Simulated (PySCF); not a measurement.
**Distorted geometries of Yb(CN)3**

Yb(CN)3 (singlet in the valence; each metal's 4f electrons, 13 of them, lie in its core potential, out of spins and levels). PySCF 2.14.0, RKS TPSS, Yb lcecp-1-SVP with ECP59, C def2-SVP, N def2-SVP; non-relativistic Hamiltonian with scalar-relativistic core potentials where named; density fitting; no spin-orbit coupling. Relaxed geometry:

```xyz
7

Yb    0.0000    0.0000    0.0000
C     2.3084    0.0000    0.0000
N     3.4856    0.0000    0.0000
C    -1.1542    1.9991    0.0000
N    -1.7428    3.0187    0.0000
C    -1.1542   -1.9991    0.0000
N    -1.7428   -3.0186    0.0000
```

Question: Order these distorted geometries by energy above the relaxed one, lowest first.
A.
```xyz
7

Yb   -0.0108   -0.0356    0.0584
C     2.2872   -0.0101    0.0228
N     3.4593    0.0332   -0.0186
C    -1.1462    1.9969   -0.0094
N    -1.7117    2.9777   -0.0273
C    -1.1366   -1.9392   -0.0169
N    -1.7412   -3.0230   -0.0090
```
B.
```xyz
7

Yb    0.0216   -0.0598    0.0336
C     2.3052   -0.0250   -0.0176
N     3.4892    0.0403   -0.0202
C    -1.2045    2.0345    0.0172
N    -1.7301    2.9945   -0.0461
C    -1.1774   -1.9770   -0.0028
N    -1.7041   -3.0075    0.0359
```
C.
```xyz
7

Yb    0.1305    0.0232    0.0610
C     2.4790    0.0664   -0.1574
N     3.4767   -0.0222    0.0921
C    -1.1727    2.0471    0.0163
N    -1.8223    3.0792   -0.0388
C    -1.2512   -2.0620   -0.0179
N    -1.8399   -3.1318    0.0447
```

Answer: A (0.38 eV), B (0.55 eV), C (2.12 eV).

Question: Which forces (eV/Å) act in the one that lies 0.38 eV up?

Answer: 
```
Yb   0.43  1.32  0.04
C   -0.26 -0.07  0.00
N    0.41  0.02 -0.01
C    2.93 -5.20  0.10
N   -2.88  5.02 -0.09
C   -3.41 -6.10  0.00
N    2.78  5.01 -0.04
```
Forces carry noise of the integration grid, about 0.01 to 0.03 eV/Å.

No frequency check is given that shows the relaxed geometry to be a minimum. An lcecp potential fixes the number of 4f electrons, so in runs with it no electron can move into or out of that shell.

Run times: 4 timed runs behind this (inputs of 7 atoms) needed 7.7 to 30 s of wall time each, on 2 threads of Arm Neoverse V1. The hosts were shared with other jobs, which can slow a run.
